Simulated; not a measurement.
Starting geometry of a relaxation: Si(Me)Cl3, multiplicity 3.

```xyz
8

C     -1.0636    -0.2069     0.0251
Si     0.8088     0.1578    -0.0136
Cl     1.7384    -1.0228    -1.4326
Cl     1.1263     2.1229    -0.5156
Cl     1.6804    -0.2351     1.7899
H     -1.2115    -1.2325     0.2919
H     -1.5540     0.3939     0.7470
H     -1.5248     0.0227    -0.8922
```
Charge 0, spin multiplicity 3.

Problem. Does this structure survive relaxation with r2SCAN/def2-TZVP, unrestricted as run, and what comes out?

Solution. After 21 energy evaluations the energy has fallen by 78.8 kcal/mol and it ends as separated CH3 + Cl3Si (closest contact Cl5···H6 3.7 Å), SMILES Cl[Si](Cl)Cl.[CH3]. Against the intended bonding: No longer counted as bonds: C1–Si2 (1.91 → 3.91 Å). The end point (C3v): shallow minimum of a very loose contact (lowest mode 41 cm⁻¹).

Final geometry:
```xyz
8

C     -1.6729    -0.3326     0.0529
Si     2.1649     0.4301    -0.0678
Cl     1.7309    -1.0183    -1.4476
Cl     1.1333     2.1431    -0.5052
Cl     1.6725    -0.2224     1.8088
H     -1.4631    -1.3602     0.3104
H     -1.7971     0.4047     0.8319
H     -1.7685    -0.0445    -0.9835
```

At this level the state lies 88.4 kcal/mol above the end found at multiplicity 1. At the end point <S²> = 2.01. Which piece holds the spin is not read from the run. Distances between the pieces and their soft modes are only loosely converged. Bonds are judged by distance (1.2 times the sum of covalent radii, 1.32 for bridging hydrogen, 1.5 where pieces are held stiffly; atoms across a flat four-ring of two O, N, S or halogen bridges, and doubly bridged s-block atoms, are not joined).
